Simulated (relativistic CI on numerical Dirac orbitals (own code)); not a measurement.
**Mt⁶⁴⁺: computed level list**

These numbers are calculated, not measured: Dirac-Coulomb-Breit CI, separate exchange-only KLI orbitals for each configuration, model QED (radiative potential, 1s self-energy scaled to tabulated hydrogen-like ionisation energies), unscaled Slater integrals (own radial code, finite nucleus).

Configurations in the expansion (outside the closed core [Ar] 3d10): 4s²4p⁶4d⁹, 4s²4p⁶4d⁸4f, 4s²4p⁵4d¹⁰, 4s²4p⁵4d⁹4f, 4s4p⁶4d¹⁰, 4s4p⁶4d⁹4f, 4s²4p⁶4d⁸5s, 4s²4p⁶4d⁷4f5s, 4s²4p⁶4d⁸5p, 4s²4p⁵4d⁹5s, 4s²4p⁶4d⁸5f, 4s²4p⁶4d⁷5s5p, 4p⁶4d¹⁰4f, 4s²4p⁵4d⁹5d, 4s²4p⁶4d⁸6p, 4p⁶4d¹⁰5p, 4p⁶4d⁹4f², 4p⁶4d⁸4f³, 4p⁵4d¹⁰4f², 4p⁵4d⁹4f³, 4p⁶4d⁸4f²5s, 4s²4p⁶4d⁷5s², 4s²4p⁶4d⁶4f5s², 4s²4p⁵4d⁷4f5s², 4s4p⁶4d⁷4f5s², 4p⁶4d¹⁰5s, 4p⁵4d¹⁰4f5s. Double excitations out of closed p, d and f shells are left out; levels of such configurations are missing from the list, as are those of other unlisted configurations, and high levels can miss mixing partners. These lack a partner that the ground configuration has and come out too high: 4s²4p⁶4d⁸5p, 4s²4p⁵4d⁹5s, 4s²4p⁶4d⁸5f, 4s²4p⁵4d⁹5d, 4s²4p⁶4d⁸6p.

The lowest level is 4s²4p⁶4d⁹ ²D5/2, with 100 % of that term; Hund's rules for 4s²4p⁶4d⁹ give ²D with J = 5/2, in agreement.

```tsv
No.	Configuration	Term	J	E (10³ cm⁻¹)	%	Landé g	Lifetime (s)
1	4s²4p⁶4d⁹	²D	5/2	0.0	100	1.189	
2	4s²4p⁶4d⁹	²D	3/2	1065.0	100	0.787	5.20e-08
3	4d⁸(1D)4f	²F°	5/2	2908.7	29	1.132	4.34e-10
4	4d⁸(3F)4f	⁴P°	3/2	2931.7	35	1.476	4.38e-11
5	4d⁸(3F)4f	⁴F°	7/2	2941.9	37	1.128	1.39e-10
6	4d⁸(3F)4f	²I°	13/2	2963.8	46	1.060	
7	4d⁸(3F)4f	⁴G°	9/2	2981.7	32	1.085	4.52e-04
8	4d⁸(1D)4f	²F°	5/2	2989.6	38	1.078	8.24e-10
9	4d⁸(3F)4f	⁴H°	11/2	3000.6	35	1.084	2.22e-03
10	4d⁸(1D)4f	²G°	7/2	3032.7	34	1.057	7.42e-08
11	4d⁸(1D)4f	²D°	3/2	3041.9	47	0.902	1.36e-09
12	4d⁸(1D)4f	²H°	9/2	3067.2	37	1.024	3.47e-04
13	4d⁸(1D)4f	²P°	1/2	3075.2	50	0.403	1.57e-07
14	4d⁸(1S)4f	²F°	5/2	3173.2	54	0.878	6.70e-09
15	4d⁸(3F)4f	⁴I°	15/2	3265.2	82	1.165	3.04e-06
16	4d⁸(3F)4f	²P°	1/2	3272.7	46	1.297	2.25e-09
17	4d⁸(3F)4f	²G°	9/2	3278.5	53	1.156	1.11e-06
18	4d⁸(3F)4f	⁴H°	13/2	3299.0	68	1.168	2.84e-06
19	4d⁸(3F)4f	²F°	7/2	3327.3	50	1.150	1.69e-09
20	4d⁸(1D)4f	²H°	11/2	3330.7	47	1.155	2.15e-06
21	4d⁸(1D)4f	²P°	3/2	3357.8	38	1.197	6.22e-12
22	4d⁸(1D)4f	²G°	9/2	3387.0	47	1.154	1.87e-06
23	4d⁸(1D)4f	²D°	5/2	3415.9	48	1.128	5.04e-10
24	4d⁸(3F)4f	⁴G°	11/2	3419.3	50	1.157	1.76e-06
25	4d⁸(3P)4f	²D°	3/2	3450.8	38	1.156	5.73e-12
26	4d⁸(1S)4f	²F°	7/2	3517.7	53	1.141	3.34e-10
27	4d⁸(1G)4f	²F°	5/2	3535.6	27	1.138	6.32e-13
28	4d⁸(1D)4f	²F°	7/2	3537.3	28	1.100	6.35e-13
29	4s²4p⁵4d¹⁰	²P°	3/2	3737.0	65	1.344	1.12e-12
30	4d⁸(3P)4f	⁴F°	3/2	3944.1	74	0.560	1.76e-10
31	4d⁸(3F)4f	⁴D°	1/2	3984.1	42	1.293	1.18e-10
32	4d⁸(3F)4f	⁴G°	5/2	3990.2	38	0.844	6.33e-11
33	4d⁸(3F)4f	⁴I°	11/2	4007.8	61	0.962	4.02e-08
34	4d⁸(3F)4f	⁴H°	9/2	4019.0	48	0.992	4.04e-08
35	4d⁸(3F)4f	⁴D°	3/2	4019.8	31	1.000	6.41e-11
36	4d⁸(3F)4f	⁴H°	7/2	4025.9	36	0.894	7.29e-11
37	4d⁸(1G)4f	²K°	13/2	4039.7	76	0.959	1.60e-07
38	4d⁸(3P)4f	²G°	9/2	4064.1	30	0.976	7.57e-08
39	4d⁸(1G)4f	²D°	5/2	4077.3	31	1.031	3.26e-09
40	4d⁸(3P)4f	⁴D°	1/2	4101.3	59	0.558	5.10e-08
41	4d⁸(1G)4f	²F°	7/2	4102.0	42	1.050	3.25e-11
42	4d⁸(3P)4f	⁴D°	3/2	4144.6	49	0.958	5.76e-11
43	4d⁸(3P)4f	⁴G°	5/2	4159.0	36	0.993	3.65e-11
44	4d⁸(1G)4f	²I°	11/2	4161.4	68	0.971	1.33e-07
45	4d⁸(3P)4f	⁴G°	7/2	4168.2	48	0.982	4.94e-11
46	4d⁸(1G)4f	²H°	9/2	4188.5	51	0.983	1.17e-07
47	4d⁸(3P)4f	⁴F°	9/2	4303.4	53	1.227	5.50e-08
48	4d⁸(1G)4f	²P°	1/2	4322.7	30	1.489	1.38e-10
49	4d⁸(3F)4f	⁴I°	13/2	4329.6	59	1.107	3.74e-08
50	4d⁸(3F)4f	²G°	7/2	4338.0	41	1.068	1.54e-08
51	4d⁸(1G)4f	²D°	3/2	4342.5	34	1.147	3.06e-11
52	4d⁸(3F)4f	⁴H°	11/2	4353.4	47	1.140	4.04e-08
53	4d⁸(3F)4f	⁴P°	5/2	4358.3	34	1.265	7.37e-12
54	4d⁸(1G)4f	²K°	15/2	4364.6	82	1.080	1.44e-07
55	4d⁸(1G)4f	²F°	7/2	4382.7	38	1.112	1.51e-10
56	4d⁸(3P)4f	²F°	5/2	4397.7	52	1.008	9.44e-12
57	4d⁸(3P)4f	⁴G°	11/2	4403.2	37	1.092	6.29e-08
58	4d⁸(3F)4f	²H°	9/2	4407.1	37	1.067	4.67e-08
59	4d⁸(3P)4f	²D°	3/2	4454.5	46	1.245	3.16e-11
60	4d⁸(3P)4f	²F°	7/2	4459.3	82	1.119	8.47e-14
61	4d⁸(3F)4f	²D°	5/2	4461.7	75	1.137	8.95e-14
62	4d⁸(3P)4f	⁴G°	9/2	4478.2	54	1.154	5.13e-08
63	4d⁸(1G)4f	²I°	13/2	4479.3	83	1.076	1.28e-07
64	4d⁸(3P)4f	⁴D°	7/2	4486.0	51	1.204	9.88e-12
65	4d⁸(3P)4f	²D°	5/2	4498.7	46	1.149	3.85e-12
66	4d⁸(1G)4f	²G°	9/2	4500.7	66	1.055	1.25e-07
67	4d⁸(1G)4f	²G°	7/2	4502.2	41	1.044	2.82e-11
68	4d⁸(1G)4f	²H°	11/2	4506.7	67	1.087	1.16e-07
69	4d⁸(1G)4f	²P°	3/2	4526.4	61	1.284	6.47e-14
70	4d⁸(3P)4f	²F°	5/2	4609.8	43	0.835	5.38e-13
```

Energies count from the lowest computed level; ° marks odd parity; lifetimes are radiative, by E1, M1, E2, M2, E3 decay to levels of this space only; some are left blank where a channel outside the calculation adds to the decay or the decay crosses a small, uncertain gap. Percentages are summed over parent terms; the parents shown are those of the largest component, closed shells are left out there.

The mean weight of the leading LS term, summed over parents, in these 70 levels is 50 %, and that of the leading jj configuration (from the same eigenvectors) 96 %, so jj coupling describes them better and the LS labels are nominal.

At this charge energies of transitions that change n are usually good to better than 1 %, and those within a shell (Δn = 0) to a few per cent.

LS names give the leading component of a level, which can be under half, so a name can repeat, a term be missing and a line seem to break the LS rules.

The calculation behind this took 10 s of wall time on one thread of Arm Neoverse V1. The host was shared with other jobs.
